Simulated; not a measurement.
Ac II, configuration [Rn] 7s2.

All-electron calculation, Dirac Kohn-Sham, PBEsol, spin-unpolarised, spherical densities, finite nucleus; Fermi nuclear charge, rms radius 5.6697 fm. Program: a radial shooting solver on a logarithmic mesh with Libxc functionals.

Energy parts (Ry):
| part | energy |
|---|---|
| total | -51533.6009 |
| kinetic | 61981.1637 |
| electron-nucleus | -131953.7752 |
| Hartree | 19326.2303 |
| exchange-correlation | -887.2197 |

Orbitals (lengths in bohr, moments of r in powers of bohr; r(max) is where P^2 peaks):
orbital  occ.  eigenvalue (Ry)    r(max)  small-component weight
1s1/2       2        -7844.467  0.008620                1.18e-01
2s1/2       2        -1447.212   0.05106                2.76e-02
2p1/2       2        -1395.261   0.03672                2.77e-02
2p3/2       4        -1156.555   0.04527                2.38e-02
3s1/2       2        -361.2004    0.1439                9.42e-03
3p1/2       2        -337.3319    0.1334                9.38e-03
3p3/2       4        -282.8333    0.1505                8.21e-03
3d3/2       4        -244.0960    0.1160                8.10e-03
3d5/2       6        -232.8465    0.1206                7.81e-03
4s1/2       2        -90.08287    0.3211                3.37e-03
4p1/2       2        -79.39571    0.3172                3.27e-03
4p3/2       4        -65.42831    0.3508                2.82e-03
4d3/2       4        -48.14345    0.3393                2.61e-03
4d5/2       6        -45.55317    0.3492                2.50e-03
4f5/2       6        -22.89518    0.2998                2.16e-03
4f7/2       8        -22.24274    0.3042                2.11e-03
5s1/2       2        -19.72335    0.6752                1.04e-03
5p1/2       2        -15.69017    0.6976                9.47e-04
5p3/2       4        -12.54953    0.7699                7.97e-04
5d3/2       4         -6.65152    0.8441                6.11e-04
5d5/2       6         -6.19705    0.8688                5.79e-04
6s1/2       2         -3.48527     1.464                2.44e-04
6p1/2       2         -2.35997     1.609                1.93e-04
6p3/2       4         -1.85603     1.802                1.52e-04
6d3/2       0         -0.62717     2.480                6.61e-05
6d5/2       0         -0.59084     2.582                6.09e-05
7s1/2       2         -0.68341     3.552                4.19e-05
7p1/2       0         -0.45633     4.220                2.92e-05
7p3/2       0         -0.39074     4.678                2.47e-05

The highest occupied level is 7s1/2 at -9.298 eV. The electron density at the nucleus is 4.84e+06 e/bohr^3. For comparison, the ionisation energy in NIST's Atomic Spectra Database is 11.75 eV (semi-empirical). In exact Kohn-Sham theory the highest level is minus the ionisation energy, but local and semilocal functionals leave it too shallow, through self-interaction and a potential that decays too fast; potentials with the right tail come closer. Summed over all electrons, <r^2> = 87.48 bohr^2, which gives a Langevin (diamagnetic) susceptibility term of -69.3 x 10^-6 cm^3/mol.

Cost: the calculation behind this took 0.26 s of wall time on one thread of Arm Neoverse N1. The host was shared with other jobs, which can slow a run.
